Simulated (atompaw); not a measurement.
## Plane-wave convergence, PAW (atompaw) potential for cadmium

- Element: cadmium (Cd)
- Generator: atompaw 4.2.0.5
- Type: PAW
- Functional: PBEsol
- Relativity: scalar-relativistic
- Frozen core: [Ar] 3d10
- Valence charge: 20
- Reference configuration: 4s2 4p6 4d10 5s2 5p0
- Partial waves: 4s (bound): rc 1.25 bohr; 5s (bound): rc 2.05 bohr; 4p (bound): rc 1.50 bohr; 5p (bound, empty): rc 1.65 bohr; 4d (bound): rc 2.05 bohr; 4d channel at 2.45 Ry: rc 2.05 bohr
- Local potential: bessel scheme, radius 1.95 bohr
- Core correction: smooth core density matched at 1.85 bohr
- Augmentation charge: sinc compensation charge, radius 1.80 bohr; PAW radius 2.05 bohr; waves and projectors: custom rrkj vanderbiltortho

The pseudo-atom Hamiltonian at the reference potential is diagonalised in spherical Bessel functions j_l(qr) that vanish at 20 bohr, with q² up to the cutoff. All-electron valence levels (Ry): 4s -7.7768, 5s -0.4190, 4p -4.9166, 5p -0.0840, 4d -0.8621.

Q: How do the lowest levels (Ry) of each channel move with the cutoff, and are there ghosts?

A:

```
cutoff (Ry)     s #1     s #2    s #3     p #1     p #2     d #1    d #2    f #1    f #2  Σ f·Δε (mRy)
          8  -4.2745  -0.4171  0.0076  -3.8437  -0.0248   0.0617  0.1389  0.1130  0.2402       22684.4
         15  -7.2015  -0.4188  0.0075  -4.7305  -0.0448  -0.7211  0.0648  0.1130  0.2402        3677.7
         30  -7.7660  -0.4190  0.0075  -4.9091  -0.0623  -0.8615  0.0647  0.1130  0.2402          72.4
         45  -7.7761  -0.4190  0.0075  -4.9154  -0.0827  -0.8621  0.0647  0.1130  0.2402           8.9
         70  -7.7766  -0.4190  0.0075  -4.9165  -0.0838  -0.8621  0.0647  0.1130  0.2402           1.1
        100  -7.7767  -0.4190  0.0075  -4.9166  -0.0839  -0.8621  0.0647  0.1130  0.2402           0.4
        400  -7.7767  -0.4190  0.0075  -4.9166  -0.0840  -0.8621  0.0647  0.1130  0.2402           0.0
```

Result: no extra level below or beside the all-electron valence levels (s, p, d, f tested); 10 mRy is reached at 40 Ry and 1 mRy at 80 Ry.

Run time: the atompaw run behind this took 4.7 s (wall time) on one thread (processor not recorded).
